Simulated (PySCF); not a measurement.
Ligand exchange on a metal centre used in film growth or etching (Zn Cl-OH). Gas-phase values, no solvent. One relaxed conformer stands for each flexible species; it need not be the lowest.

The charge on the central atom (meta-Löwdin) from two functionals at the same geometries (TPSS-D3(BJ)/def2-SVP), both in PySCF: PBE-D3(BJ)/def2-TZVP and TPSSh-D3(BJ)/def2-TZVP. 

```json
[
 {"species": "0 of 2 Cl replaced by OH ([Zn(Cl)2])", "PBE-D3(BJ)/def2-TZVP (e)": "1.19", "TPSSh-D3(BJ)/def2-TZVP (e)": "1.23"},
 {"species": "1 of 2 Cl replaced by OH ([Zn(Cl)(OH)])", "PBE-D3(BJ)/def2-TZVP (e)": "1.21", "TPSSh-D3(BJ)/def2-TZVP (e)": "1.26"},
 {"species": "2 of 2 Cl replaced by OH ([Zn(OH)2])", "PBE-D3(BJ)/def2-TZVP (e)": "1.23", "TPSSh-D3(BJ)/def2-TZVP (e)": "1.28"}
]
```

Over these rows, drawn at random from the members with no instability flagged (it was tested for open shells, ions and some series alone), PBE minus TPSSh-D3(BJ): about -0.05 e in each row, taken before the charges were rounded.
